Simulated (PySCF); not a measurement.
PySCF input file for GeH₅Si, SMILES [GeH3][SiH2] (connectivity only; charge and spin as stated), charge +1, multiplicity 1, PBE/def2-TZVPD. Geometry optimised at B3LYP-D3(BJ)/def2-TZVP. The multiplicity is an assumed one; other spin states were not compared. The isomer is the one that the SMILES or the coordinates give; other isomers of the formula were not compared.

```python
import numpy as np
from pyscf import gto, scf, dft, lo
from pyscf.data import radii
from pyscf.prop.polarizability import rks as pol

mol = gto.M(
    atom='''
    Si    1.65035311   -0.00859573   -0.00000000
    Ge   -0.77189617   -0.00104150   -0.00000000
    H     2.47848593    0.01988319    1.22254223
    H     2.47848593    0.01988318   -1.22254222
    H    -1.02901028    1.51082997   -0.00000000
    H    -1.16611382   -0.69846403    1.29739840
    H    -1.16611382   -0.69846403   -1.29739839
    ''',
    basis='def2-TZVPD',
    charge=1,
    spin=0,
    symmetry=True,
    max_memory=1600,
    verbose=4,
)
mf = dft.RKS(mol, xc='pbe').density_fit(auxbasis='def2-universal-jkfit')
mf.grids.level = 3
mf.conv_tol = 1e-10
mf.max_cycle = 100
mf.kernel()
mf.analyze()

# [left out here: the lines that compute and print the populations, bond orders and multipoles]
```

It prints:

```
[...]
MO #41 (A' #29), energy= -0.0449827822357864 occ= 0
MO #42 (A' #30), energy= -0.00380368341129156 occ= 0
MO #43 (A" #13), energy= 0.00757527622042531 occ= 0
MO #44 (A' #31), energy= 0.0139730945155545 occ= 0
MO #45 (A" #14), energy= 0.0277682334971567 occ= 0
MO #46 (A' #32), energy= 0.0362106545532934 occ= 0
MO #47 (A' #33), energy= 0.0448276027171735 occ= 0
MO #48 (A" #15), energy= 0.0493580251684307 occ= 0
MO #49 (A' #34), energy= 0.0597115759096509 occ= 0
MO #50 (A' #35), energy= 0.0641935204499957 occ= 0
MO #51 (A" #16), energy= 0.0680893710003954 occ= 0
MO #52 (A" #17), energy= 0.0772852405289263 occ= 0
MO #53 (A" #18), energy= 0.0802716473335388 occ= 0
MO #54 (A' #36), energy= 0.0812066118369099 occ= 0
MO #55 (A' #37), energy= 0.0952439384574806 occ= 0
MO #56 (A' #38), energy= 0.107663872535225 occ= 0
MO #57 (A" #19), energy= 0.118402037016352 occ= 0
MO #58 (A' #39), energy= 0.118567558875478 occ= 0
MO #59 (A' #40), energy= 0.136655223284752 occ= 0
MO #60 (A" #20), energy= 0.151808492783528 occ= 0
MO #61 (A' #41), energy= 0.165594548324478 occ= 0
MO #62 (A' #42), energy= 0.197514900555541 occ= 0
MO #63 (A" #21), energy= 0.201347503788607 occ= 0
MO #64 (A' #43), energy= 0.224299284038144 occ= 0
MO #65 (A" #22), energy= 0.236449446608053 occ= 0
MO #66 (A' #44), energy= 0.24173796936501 occ= 0
MO #67 (A" #23), energy= 0.250301820021181 occ= 0
MO #68 (A' #45), energy= 0.263477002982665 occ= 0
MO #69 (A' #46), energy= 0.266858246163266 occ= 0
MO #70 (A" #24), energy= 0.282200573266406 occ= 0
MO #71 (A' #47), energy= 0.289450192708379 occ= 0
MO #72 (A" #25), energy= 0.297294939442374 occ= 0
MO #73 (A' #48), energy= 0.326466410181625 occ= 0
MO #74 (A' #49), energy= 0.356804827184458 occ= 0
MO #75 (A" #26), energy= 0.364674050629801 occ= 0
MO #76 (A' #50), energy= 0.374467368407808 occ= 0
MO #77 (A' #51), energy= 0.396481964937001 occ= 0
MO #78 (A" #27), energy= 0.426278655367687 occ= 0
MO #79 (A' #52), energy= 0.436113980546946 occ= 0
MO #80 (A' #53), energy= 0.468844318287978 occ= 0
MO #81 (A" #28), energy= 0.492183270354878 occ= 0
MO #82 (A' #54), energy= 0.517837430024281 occ= 0
MO #83 (A" #29), energy= 0.673744274933065 occ= 0
MO #84 (A' #55), energy= 0.684949940867554 occ= 0
MO #85 (A' #56), energy= 0.732082980250524 occ= 0
MO #86 (A" #30), energy= 0.740836737829348 occ= 0
MO #87 (A" #31), energy= 0.754171074820331 occ= 0
MO #88 (A' #57), energy= 0.757936167813597 occ= 0
MO #89 (A' #58), energy= 0.795924289407621 occ= 0
MO #90 (A" #32), energy= 0.806547666686424 occ= 0
MO #91 (A' #59), energy= 0.812305980848318 occ= 0
MO #92 (A" #33), energy= 0.829421799774777 occ= 0
MO #93 (A" #34), energy= 0.855955612145799 occ= 0
MO #94 (A' #60), energy= 0.882158538631979 occ= 0
MO #95 (A" #35), energy= 0.893555762433353 occ= 0
MO #96 (A' #61), energy= 0.905847765845925 occ= 0
MO #97 (A" #36), energy= 0.931846399111194 occ= 0
MO #98 (A' #62), energy= 0.957681551754696 occ= 0
MO #99 (A' #63), energy= 0.970422975139231 occ= 0
MO #100 (A' #64), energy= 0.98678111304849 occ= 0
MO #101 (A" #37), energy= 0.998124866214754 occ= 0
MO #102 (A' #65), energy= 1.00188344153185 occ= 0
MO #103 (A' #66), energy= 1.05101326409438 occ= 0
MO #104 (A' #67), energy= 1.15076201518992 occ= 0
MO #105 (A' #68), energy= 1.16629536224524 occ= 0
MO #106 (A" #38), energy= 1.19202266847464 occ= 0
MO #107 (A" #39), energy= 1.2513924912433 occ= 0
MO #108 (A' #69), energy= 1.28495870735175 occ= 0
MO #109 (A' #70), energy= 1.49912109878231 occ= 0
MO #110 (A' #71), energy= 1.54456889888802 occ= 0
MO #111 (A" #40), energy= 1.55745013314629 occ= 0
MO #112 (A' #72), energy= 1.57432153335344 occ= 0
MO #113 (A' #73), energy= 1.59577170285008 occ= 0
MO #114 (A" #41), energy= 1.6460150655984 occ= 0
MO #115 (A' #74), energy= 1.66519627355541 occ= 0
MO #116 (A' #75), energy= 1.72619035948779 occ= 0
MO #117 (A" #42), energy= 1.74783076187891 occ= 0
MO #118 (A" #43), energy= 1.82361187801668 occ= 0
MO #119 (A" #44), energy= 1.86830389131977 occ= 0
MO #120 (A" #45), energy= 2.13804210924643 occ= 0
MO #121 (A' #76), energy= 2.18648664393745 occ= 0
MO #122 (A' #77), energy= 2.20138700607026 occ= 0
MO #123 (A" #46), energy= 2.2324758621182 occ= 0
MO #124 (A' #78), energy= 2.27704931930741 occ= 0
MO #125 (A' #79), energy= 2.35856604820696 occ= 0
MO #126 (A' #80), energy= 2.48587139983502 occ= 0
MO #127 (A' #81), energy= 2.48973914523648 occ= 0
MO #128 (A" #47), energy= 2.50205840337171 occ= 0
MO #129 (A' #82), energy= 2.52050559013844 occ= 0
MO #130 (A" #48), energy= 2.56320885518697 occ= 0
MO #131 (A' #83), energy= 2.64436424793263 occ= 0
MO #132 (A" #49), energy= 2.67529078820703 occ= 0
MO #133 (A' #84), energy= 2.74045625005866 occ= 0
MO #134 (A" #50), energy= 2.74580358511245 occ= 0
MO #135 (A' #85), energy= 4.00017065271073 occ= 0
MO #136 (A' #86), energy= 4.07236599015907 occ= 0
MO #137 (A" #51), energy= 4.07478219608426 occ= 0
MO #138 (A' #87), energy= 5.35966517519963 occ= 0
MO #139 (A' #88), energy= 5.6595151407774 occ= 0
MO #140 (A" #52), energy= 5.88920705345268 occ= 0
MO #141 (A' #89), energy= 6.01388271217483 occ= 0
MO #142 (A' #90), energy= 9.86973777107794 occ= 0
 ** Mulliken pop on meta-lowdin orthogonal AOs  **
 ** Mulliken pop  **
pop of  0 Si 1s           1.99998
pop of  0 Si 2s           1.99957
pop of  0 Si 3s           1.30138
pop of  0 Si 4s           0.00709
pop of  0 Si 5s           0.00019
pop of  0 Si 6s           0.00009
pop of  0 Si 2px          1.99982
pop of  0 Si 2py          1.99971
pop of  0 Si 2pz          1.99981
pop of  0 Si 3px          0.99425
pop of  0 Si 3py          0.06573
pop of  0 Si 3pz          0.90265
pop of  0 Si 4px          0.01250
pop of  0 Si 4py          0.00167
pop of  0 Si 4pz          0.01567
pop of  0 Si 5px          0.00009
pop of  0 Si 5py          0.00017
pop of  0 Si 5pz          0.00038
pop of  0 Si 6px          0.00005
pop of  0 Si 6py          0.00001
pop of  0 Si 6pz          0.00006
pop of  0 Si 3dxy         0.00097
pop of  0 Si 3dyz         0.00007
pop of  0 Si 3dz^2        0.00744
pop of  0 Si 3dxz         0.00632
pop of  0 Si 3dx2-y2      0.00281
pop of  0 Si 4dxy         0.00080
pop of  0 Si 4dyz         0.00002
pop of  0 Si 4dz^2        0.00065
pop of  0 Si 4dxz         0.00598
pop of  0 Si 4dx2-y2      0.00018
pop of  0 Si 5dxy         0.00057
pop of  0 Si 5dyz         0.00000
pop of  0 Si 5dz^2        0.00005
pop of  0 Si 5dxz         0.00048
pop of  0 Si 5dx2-y2      0.00003
pop of  0 Si 4f-3         0.00018
pop of  0 Si 4f-2         0.00002
pop of  0 Si 4f-1         0.00000
pop of  0 Si 4f+0         0.00002
pop of  0 Si 4f+1         0.00127
pop of  0 Si 4f+2         0.00028
pop of  0 Si 4f+3         0.00041
pop of  1 Ge 1s           1.99998
pop of  1 Ge 2s           1.99965
pop of  1 Ge 3s           1.99891
pop of  1 Ge 4s           1.20917
pop of  1 Ge 5s           0.00417
pop of  1 Ge 6s           0.00122
pop of  1 Ge 7s           0.00030
pop of  1 Ge 2px          1.99995
pop of  1 Ge 2py          1.99995
pop of  1 Ge 2pz          1.99995
pop of  1 Ge 3px          1.99978
pop of  1 Ge 3py          1.99982
pop of  1 Ge 3pz          1.99982
pop of  1 Ge 4px          0.71992
pop of  1 Ge 4py          0.90574
pop of  1 Ge 4pz          0.92459
pop of  1 Ge 5px          0.00749
pop of  1 Ge 5py          0.00911
pop of  1 Ge 5pz          0.01004
pop of  1 Ge 6px          0.00021
pop of  1 Ge 6py          0.00024
pop of  1 Ge 6pz          0.00029
pop of  1 Ge 3dxy         1.99890
pop of  1 Ge 3dyz         1.99866
pop of  1 Ge 3dz^2        1.99859
pop of  1 Ge 3dxz         1.99887
pop of  1 Ge 3dx2-y2      1.99868
pop of  1 Ge 4dxy         0.00044
pop of  1 Ge 4dyz         0.00263
pop of  1 Ge 4dz^2        0.00321
pop of  1 Ge 4dxz         0.00044
pop of  1 Ge 4dx2-y2      0.00329
pop of  1 Ge 5dxy         0.00058
pop of  1 Ge 5dyz         0.00084
pop of  1 Ge 5dz^2        0.00157
pop of  1 Ge 5dxz         0.00075
pop of  1 Ge 5dx2-y2      0.00186
pop of  1 Ge 6dxy         0.00046
pop of  1 Ge 6dyz         0.00039
pop of  1 Ge 6dz^2        0.00043
pop of  1 Ge 6dxz         0.00103
pop of  1 Ge 6dx2-y2      0.00044
pop of  1 Ge 7dxy         0.00010
pop of  1 Ge 7dyz         0.00011
pop of  1 Ge 7dz^2        0.00015
pop of  1 Ge 7dxz         0.00078
pop of  1 Ge 7dx2-y2      0.00020
pop of  1 Ge 4f-3         0.00013
pop of  1 Ge 4f-2         0.00004
pop of  1 Ge 4f-1         0.00118
pop of  1 Ge 4f+0         0.00002
pop of  1 Ge 4f+1         0.00062
pop of  1 Ge 4f+2         0.00003
pop of  1 Ge 4f+3         0.00056
pop of  2 H 1s            0.97166
pop of  2 H 2s            0.00806
pop of  2 H 3s            0.00046
pop of  2 H 2px           0.00210
pop of  2 H 2py           0.00002
pop of  2 H 2pz           0.00364
pop of  2 H 3px           0.00118
pop of  2 H 3py           0.00008
pop of  2 H 3pz           0.00071
pop of  3 H 1s            0.97166
pop of  3 H 2s            0.00806
pop of  3 H 3s            0.00046
pop of  3 H 2px           0.00210
pop of  3 H 2py           0.00002
pop of  3 H 2pz           0.00364
pop of  3 H 3px           0.00118
pop of  3 H 3py           0.00008
pop of  3 H 3pz           0.00071
pop of  4 H 1s            0.94684
pop of  4 H 2s            0.00522
pop of  4 H 3s            0.00050
pop of  4 H 2px           0.00059
pop of  4 H 2py           0.00267
pop of  4 H 2pz           0.00039
pop of  4 H 3px           0.00091
pop of  4 H 3py           0.00016
pop of  4 H 3pz           0.00129
pop of  5 H 1s            0.95250
pop of  5 H 2s            0.00553
pop of  5 H 3s            0.00049
pop of  5 H 2px           0.00076
pop of  5 H 2py           0.00090
pop of  5 H 2pz           0.00209
pop of  5 H 3px           0.00109
pop of  5 H 3py           0.00108
pop of  5 H 3pz           0.00051
pop of  6 H 1s            0.95250
pop of  6 H 2s            0.00553
pop of  6 H 3s            0.00049
pop of  6 H 2px           0.00076
pop of  6 H 2py           0.00090
pop of  6 H 2pz           0.00209
pop of  6 H 3px           0.00109
pop of  6 H 3py           0.00108
pop of  6 H 3pz           0.00051
 [note: PySCF takes these on meta-Lowdin orbitals]
 ** Mulliken atomic charges  **
charge of    0Si =      0.67057
charge of    1Ge =      0.19375
charge of    2H =      0.01209
charge of    3H =      0.01209
charge of    4H =      0.04142
charge of    5H =      0.03504
charge of    6H =      0.03504

WARN: System has nonzero charge 1; the dipole moment is origin-dependent.
Location of origin: [0. 0. 0.]

Dipole moment(X, Y, Z, Debye):  3.77944, -0.01699,  0.00000
Mulliken charges [ 0.4406 -0.1036  0.1181  0.1181  0.1378  0.1445  0.1445] spin [0. 0. 0. 0. 0. 0. 0.]
lowdin charges [ 0.8391  0.6564 -0.0976 -0.0976 -0.0961 -0.1021 -0.1021] spin [0. 0. 0. 0. 0. 0. 0.]
meta_lowdin charges [0.6706 0.1937 0.0121 0.0121 0.0414 0.035  0.035 ] spin [0. 0. 0. 0. 0. 0. 0.]
IAO charges [ 0.7268  0.2678 -0.0153 -0.0153  0.0158  0.01    0.01  ] spin [0. 0. 0. 0. 0. 0. 0.]
bond order Si1-Ge2: Mayer 0.906, Wiberg (Lowdin) 1.117
bond order Si1-H3: Mayer 0.865, Wiberg (Lowdin) 1.029
bond order Ge2-H3: Mayer 0.034, Wiberg (Lowdin) 0.129
bond order Si1-H4: Mayer 0.865, Wiberg (Lowdin) 1.029
bond order Ge2-H4: Mayer 0.034, Wiberg (Lowdin) 0.129
bond order H3-H4: Mayer 0.025, Wiberg (Lowdin) 0.144
bond order Si1-H5: Mayer 0.053, Wiberg (Lowdin) 0.199
bond order Ge2-H5: Mayer 0.848, Wiberg (Lowdin) 0.921
bond order Si1-H6: Mayer 0.018, Wiberg (Lowdin) 0.170
bond order Ge2-H6: Mayer 0.890, Wiberg (Lowdin) 0.940
bond order H5-H6: Mayer 0.017, Wiberg (Lowdin) 0.120
bond order Si1-H7: Mayer 0.018, Wiberg (Lowdin) 0.170
bond order Ge2-H7: Mayer 0.890, Wiberg (Lowdin) 0.940
bond order H5-H7: Mayer 0.017, Wiberg (Lowdin) 0.120
bond order H6-H7: Mayer 0.027, Wiberg (Lowdin) 0.123
dipole / D [ 3.7794 -0.017   0.    ] traceless quadrupole (Buckingham) / D A [[11.4513 -0.2741  0.    ]
 [-0.2741 -4.4787 -0.    ]
 [ 0.     -0.     -6.9726]]
ESP charges [0.5864 0.1917 0.0318 0.0318 0.0579 0.0502 0.0502]
Isotropic polarizability 56.6995894456
Polarizability anisotropy 26.8462806377
```

The run converged.
